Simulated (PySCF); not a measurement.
Spectra and structures to be paired. Level of theory: TDDFT wB97X-D/def2-SVPD, vertical, gas phase, core orbitals frozen in the response in PySCF 2.14.0, density-fitted response routines. Geometries: GFN2-xTB; one conformer of each isolated species. Triplets are in the Tamm–Dancoff approximation.

A. `CC1=CCC=CC1`
B. `COc1ccccc1F`
C. `OCC1=CC=CC=C1F`
D. `C=C1CC/C1=C\C`
E. `O=C1C=CC(=O)C1`

Lowest singlet levels (six at most, fewer where fewer were computed) with oscillator strengths:

1. 3.22 eV (f 0.000); 3.95 eV (f 0.000); 5.70 eV (f 0.000); 5.96 eV (f 0.351); 6.35 eV (f 0.000); 7.37 eV (f 0.091); T1 2.82 eV
2. 5.22 eV (f 0.403); 6.47 eV (f 0.002); 6.76 eV (f 0.003); 6.92 eV (f 0.000); 7.02 eV (f 0.004); 7.15 eV (f 0.134); T1 3.05 eV
3. 6.24 eV (f 0.003); 6.65 eV (f 0.003); 7.06 eV (f 0.039); 7.17 eV (f 0.006); 7.54 eV (f 0.002); 7.74 eV (f 0.227); T1 4.49 eV
4. 5.46 eV (f 0.011); 6.19 eV (f 0.017); 7.02 eV (f 0.488); 7.05 eV (f 0.468); 7.29 eV (f 0.105); 7.37 eV (f 0.095); T1 4.25 eV
5. 5.29 eV (f 0.030); 6.04 eV (f 0.076); 6.77 eV (f 0.007); 6.98 eV (f 0.583); 6.99 eV (f 0.007); 7.05 eV (f 0.515); T1 4.17 eV

**Question.** Match each spectrum to its molecule.

**Answer.** 1 = E, 2 = D, 3 = A, 4 = C, 5 = B.
- A: S1 at 6.24 eV, HOMO→LUMO (98%); Löwdin shares by element: HOMO carbon 61% or more (atoms not listed hold the other 39%); LUMO carbon 68% or more (atoms not listed hold the other 32%); HOMO -8.37 and LUMO 2.33 eV; point group Cs.
- B: S1 at 5.29 eV, HOMO→LUMO (76%), HOMO-1→LUMO+1 (23%); Löwdin shares by element: HOMO carbon 46% or more, oxygen 20% (atoms not listed hold the other 34%); LUMO carbon 70% or more (atoms not listed hold the other 31%); HOMO -8.38 and LUMO 1.42 eV; point group Cs.
- C: S1 at 5.46 eV, HOMO→LUMO (57%), HOMO-1→LUMO+1 (28%); Löwdin shares by element: HOMO carbon 70% or more (atoms not listed hold the other 30%); LUMO carbon 71% or more (atoms not listed hold the other 29%); HOMO -9.03 and LUMO 1.17 eV.
- D: S1 at 5.22 eV, HOMO→LUMO (98%); Löwdin shares by element: HOMO carbon 78% or more (atoms not listed hold the other 22%); LUMO carbon 69% or more (atoms not listed hold the other 31%); HOMO -8.01 and LUMO 0.91 eV; point group Cs, 1 of its 6 listed states under f = 0.0005.
- E: S1 at 3.22 eV, HOMO→LUMO (94%); Löwdin shares by element: HOMO oxygen 62%, carbon 20% or more (atoms not listed hold the other 18%); LUMO carbon 41% or more, oxygen 29% (atoms not listed hold the other 31%); HOMO -9.53 and LUMO -1.14 eV; point group C2v, 4 of its 6 listed states under f = 0.0005.
B and D have S1 within 0.07 eV of each other; their strongest listed levels stand at 6.98 eV (f 0.583) and 5.22 eV (f 0.403).

Time and hardware: 5 timed runs behind this (TDDFT wB97X-D/def2-SVPD; inputs of 11 to 17 atoms) needed 22 to 79 s of wall time each (median 37 s), on one thread (processor not recorded).
